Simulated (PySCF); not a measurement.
GaH6NO3, neutral, multiplicity 1. Atoms are numbered in the order given.

```xyz
11

Ga     0.0000     0.0000     0.1930
O      1.5897     0.8357     0.4596
H      2.1882     0.3177     1.0116
O     -0.0711    -1.7946     0.4596
H     -0.8190    -2.0539     1.0116
O     -1.5186     0.9589     0.4596
H     -1.3692     1.7362     1.0116
N      0.0000     0.0000    -1.9019
H     -0.8016     0.5325    -2.2449
H     -0.0604    -0.9605    -2.2449
H      0.8620     0.4280    -2.2449
```
Charge 0, spin multiplicity 1.

Coordinates come from a B3LYP-D3(BJ)/def2-SVP optimisation. The structure was generated by enumeration; whether it is a known compound was not checked. The values are those of a single conformer.

All values below come from ωB97X/def2-TZVP run with PySCF.

Atomic charges (e):

| atom | Mulliken | meta-Löwdin |
|---|---|---|
| Ga1 | (withheld) | 1.02 |
| O2 | -0.62 | -0.78 |
| H3 | (withheld) | 0.33 |
| O4 | -0.62 | -0.78 |
| H5 | (withheld) | 0.33 |
| O6 | -0.62 | -0.78 |
| H7 | (withheld) | 0.33 |
| N8 | (withheld) | -0.49 |
| H9 | 0.29 | 0.27 |
| H10 | 0.29 | 0.27 |
| H11 | 0.29 | 0.27 |

### Question
Fill in the missing entries. (Estimate from the structure and the level; the computed values follow.)

### Answer

- Ga1, Mulliken: 0.61
- H3, Mulliken: 0.32
- H5, Mulliken: 0.32
- H7, Mulliken: 0.32
- N8, Mulliken: -0.57
